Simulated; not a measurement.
Q: Neutral francium, [Rn] 7s1. All-electron calculation, non-relativistic Kohn-Sham, exchange-only PBE, spin-polarised, spherical densities, point nucleus. Program: a radial shooting solver on a logarithmic mesh with Libxc functionals. Every spin shell is full or empty, so the densities are truly spherical. Functionals are evaluated on that one density, not self-consistently. Rank these exchange functionals by their error against the exact value of the orbitals, and give that value: LDA, B88, PBEsol, PW91, PW86, SOGGA, B86b, EV93, APBE, TPSS, revTPSS, SCAN, MS2, Tao-Mo, TASK.

A: Exact: -394.275 hartree. From best to worst, with 100 (|E| - |E exact|)/|E exact| (equal figures are ties): PW91 0.00, SCAN +0.01, B88 +0.02, B86b -0.05, APBE +0.19, PW86 -0.46, TPSS -0.49, EV93 -0.58, MS2 -0.71, Tao-Mo -0.87, revTPSS -0.94, PBEsol -1.78, SOGGA -1.79, TASK -1.79, LDA -3.70.

The calculation behind this took 0.26 s of wall time on one thread (processor not recorded).
